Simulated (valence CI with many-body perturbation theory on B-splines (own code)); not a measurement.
# Sensitivity of CI+MBPT for Pa¹⁹⁺

Computed by configuration interaction combined with many-body perturbation theory (CI+MBPT): four valence electrons over a frozen Dirac-Fock core [Xe] 4f14, a basis of 6 s, 6 p, 5 d, 5 f, 1 g functions for each j, with the one-electron correlation potential Σ1 (screened to all orders), the two-electron term Σ2, the three-electron term Σ3, Breit, model QED; selected single and double excitations, second order for the rest, scaled by the run's own slope (own B-spline code, finite nucleus).

No measured spectrum was set against this ion. As an estimate, terms of the open shell hold to 2 to 4 % of their energy, and close levels can change places. Only levels of the ground parity were solved; by the run's estimate the other parity begins above the list, which can be wrong where configurations are misplaced.

The reference run has the lowest level (5d3/2^4) J=0 and an ionisation energy of 461.417 eV. Its largest variational space holds 8962 state functions.

Levels are named by their leading jj configuration (3d3/2^4 stands for four electrons in 3d with j = 3/2), which in mixed levels can hold well under half, so a name can repeat and another be missing. Letters in brackets count levels of one name in rising energy.

Changed runs:
A. highest l in the core sums 6 → 5
B. Breit term on → off
C. QED terms on → off
D. Davidson iteration limit 60 → 3 (bad on purpose)

Excitation energies of the reference run in cm⁻¹, and shifts in cm⁻¹:

```csv
Level,Reference,A,B,C,D
(5d3/2^3 5d5/2) J=1,58935,+30,+1202,-190,0
(5d3/2^3 5d5/2) J=2,81128,+32,+1387,-213,0
(5d3/2^3 5d5/2) J=4,81346,+38,+1327,-190,0
(5d3/2^3 5d5/2) J=3,87759,+32,+1357,-205,0
(5d3/2^2 5d5/2^2) J=0 [a],134445,+68,+2333,-375,0
(5d3/2^2 5d5/2^2) J=2 [a],137585,+64,+2252,-357,0
(5d3/2^2 5d5/2^2) J=4 [a],139773,+70,+2507,-381,0
(5d3/2^2 5d5/2^2) J=3 [a],141861,+64,+2414,-376,0
(5d3/2^2 5d5/2^2) J=5,150673,+73,+2538,-377,0
(5d3/2^2 5d5/2^2) J=1,155486,+68,+2430,-384,0
(5d3/2^2 5d5/2^2) J=6,157083,+80,+2636,-378,0
(5d3/2^2 5d5/2^2) J=3 [b],163372,+65,+2424,-373,0
Ionisation energy (eV),461.417,+0.110,+0.281,-0.050,0
```

Run D: The Davidson iterations stopped at their limit.

Cost: 4 timed runs behind this (1 unconverged or failed) lasted 89 to 99 s of wall time each, on one thread of Arm Neoverse N1. The hosts were shared, so the times are rough.
